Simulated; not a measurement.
The gradient vanishes at this geometry of [SH3]+ (point group D3h).

```xyz
4

S      0.0000     0.0000     0.0000
H     -0.6627     0.0000     1.1479
H     -0.6627     0.0000    -1.1479
H      1.3255     0.0000     0.0000
```
Charge +1, spin multiplicity 1.

Question: Minimum or saddle, according to Hartree-Fock/def2-TZVP, restricted?

Answer: First-order saddle, 1216i cm⁻¹. Vibrational wavenumbers (cm⁻¹): 1216i, 1198, 1198, 2802, 2892, 2892. The lowest imaginary mode moves mainly H2, H3, H4. Stepping along it and relaxing lowers the energy by 1.40 eV: the bonds are kept, in a shape that is pyramidal, angles summing to 289° (that point against this one: sorted bond angles differing by up to 24°), and the point group is then C3v (minimum).
